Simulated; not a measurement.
Isoelectronic series with 87 electrons, all held in the configuration [Rn] 7s1, which need not be the ground one along the series. Calculated with a radial shooting solver on a logarithmic mesh with Libxc functionals: scalar-relativistic Kohn-Sham, r2SCAN, spin-unpolarised, spherical densities, finite nucleus; meta-GGA in the generalised Kohn-Sham scheme; Fermi nuclear charge, rms radius of each element as measured or else 0.836 A^(1/3) + 0.57 fm. Total energies (hartree) and mean radii <r> (bohr):

| ion | E (hartree) | 7s | 6p | 6s |
|---|---|---|---|---|
| Fr | -24251.3047 | 5.757 | 2.252 | 1.775 |
| Ra+ | -24965.7361 | 4.405 | 2.080 | 1.683 |
| Ac2+ | -25693.9183 | 3.765 | 1.942 | 1.602 |
| Th3+ | -26435.1869 | 3.355 | 1.827 | 1.530 |
| Pa4+ | -27190.9889 | 3.056 | 1.730 | 1.465 |
| U5+ | -27959.7807 | 2.823 | 1.645 | 1.406 |
| Np6+ | -28743.9139 | 2.634 | 1.571 | 1.352 |
| Pu7+ | -29541.1135 | 2.476 | 1.505 | 1.303 |
| Am8+ | -30353.5444 | 2.340 | 1.446 | 1.257 |

Cost: 9 timed runs behind this took 0.16 to 0.18 s of wall time each (median 0.17 s), on one thread (processor not recorded).
